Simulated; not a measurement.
A nudged elastic band was laid between two geometries of F3H4HfNO (10 atoms, charge 0, multiplicity 1).

The calculation used an electronic-structure code, RKS PBE0-D4/def2-SVP.

```yaml
movable_images: 5
climbing_image: yes
spring: 5.0 eV/Å²
optimiser: quadratic models (default)
start_path: through a guess of the saddle point
force_threshold: 0.03 eV/Å
iteration_limit: 60
end_points: relaxed
```

Initial state:

```xyz
10
Properties=species:S:1:pos:R:3
Hf -0.368 0.888 -0.018
N -0.656 -0.924 0.916
F -0.562 0.792 -1.942
F -2.013 1.806 0.346
F 0.911 2.028 0.847
H 1.225 -1.211 -0.412
O 1.551 -0.339 -0.691
H -0.280 -1.174 1.830
H -1.495 -1.485 0.771
H 1.687 -0.380 -1.647
```

Final state:

```xyz
10
Properties=species:S:1:pos:R:3
Hf -0.102 0.903 -0.438
N -0.275 -0.990 1.078
F -0.019 2.446 -1.585
F -2.002 0.547 -0.537
F 0.638 1.677 1.174
H 0.318 -1.752 0.746
O 1.054 -0.334 -1.403
H 0.027 -0.756 2.024
H -1.228 -1.348 1.138
H 1.589 -0.392 -2.196
```

Problem. Which bonds break or form, and what moves?

Solution. Bonds broken: H6–O7. Bonds formed: N2–H6.

Problem. What energy profile does the band end with?

Solution. The forces met the threshold. The highest image is number 2 of 0 to 6, 0.143 eV above the first end and 1.203 eV above the last; the last end lies 1.059 eV below the first. A vibrational analysis at the climbing image gives one clearly imaginary mode, 635i cm⁻¹: a first-order saddle point. The orbitals stay closed-shell, which can raise the energy where a bond breaks towards radicals; this wasn't checked here.

```tsv
image	path coordinate (Å)	energy (eV)	H6–O7 (Å)	N2–H6 (Å)
0	0.00	0.000	0.97	2.32
1	0.56	0.030	0.99	1.89
2	1.12	0.143	1.12	1.43
3	1.90	-0.619	1.80	1.04
4	2.68	-0.856	2.15	1.02
5	3.46	-1.007	2.39	1.02
6	4.24	-1.059	2.68	1.02
```

Problem. What is the geometry of the highest image?

Solution. 
```xyz
10
Properties=species:S:1:pos:R:3
Hf -0.249 0.981 -0.130
N -0.400 -0.992 0.810
F -0.513 1.261 -2.011
F -2.017 1.479 0.425
F 0.869 2.229 0.790
H 0.716 -1.113 -0.070
O 1.342 -0.446 -0.710
H -0.193 -1.089 1.805
H -1.242 -1.542 0.640
H 1.685 -0.768 -1.549
```

Problem. What are the harmonic wavenumbers there?

Solution. 635i, 49, 127, 147, 167, 174, 192, 274, 336, 374, 547, 584, 641, 644, 670, 673, 718, 861, 1385, 1540, 1994, 3539, 3622, 3931 cm⁻¹.

The run took 2.1 min on 2 threads of AMD EPYC 9R45 96-Core Processor (Zen 5), on a shared host, peak memory 0.32 GiB.
